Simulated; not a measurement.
Reaction (formal exchange of groups at the Se–Ga bond): `[GaH2][SeH]` + `[CH3][AlH][CH]=N` → `[CH3][AlH][C](=N)[SeH]` + `[GaH3]`

Isolated molecules relaxed with PBE0-D4/def2-TZVP; ΔE leaves out vibrations. CBS: MP2 limit from def2 TZ/QZ plus the TZ coupled-cluster correction, frozen cores. For Ga, Se outer-core shells are correlated without core-valence functions, which leaves a few kJ/mol of doubt a bond. Scalar relativity is left out up to krypton. One conformer a species, not always the lowest.

```
                 species  HF/def2-TZVPP energy (Eh)
           `[GaH2][SeH]`                -4324.86685
      `[CH3][AlH][CH]=N`                 -375.62442
`[CH3][AlH][C](=N)[SeH]`                -2775.47205
                `[GaH3]`                -1924.96355
```

(1) Work out ΔE.

Largest T1 diagnostic among the species: 0.013.

## Answers

(1) ΔE = (-2775.47205) + (-1924.96355) − (-4324.86685) − (-375.62442) = 0.05567 Eh = +146.2 kJ/mol. CCSD(T)/CBS gives +126.2 kJ/mol.

The D4 term adds −7.4 kJ/mol with B3LYP and −4.0 kJ/mol with PBE0; it sums over pairs of atoms, weighted by their polarisabilities, and B3LYP, whose exchange is more repulsive, gets the larger term. In def2-TZVPP, CCSD(T) changes the Hartree–Fock value by −22.9 kJ/mol (the triples alone add −5.5 kJ/mol) and MP2 changes it by −25.5 kJ/mol. From PBE to PBE0 (25 % exact exchange), in def2-TZVPP and without D4, ΔE moves by +10.6 kJ/mol.

B3LYP here is the variant with VWN-RPA as its local correlation; programs differ in this.

Wall-clock times of runs on species here (4 to 11 atoms): PBE0-D4/def2-TZVPP single point (4 runs), 0.75 to 2.6 s each on 2 to 4 threads; PBE0-D4/def2-TZVP vibrational analysis (3 runs), 14 s to 2 min each on 2 threads. They ran on AMD EPYC 9R45 or Arm Neoverse V2 (where recorded). Some hosts were shared, so the times are rough. The program was a development build.
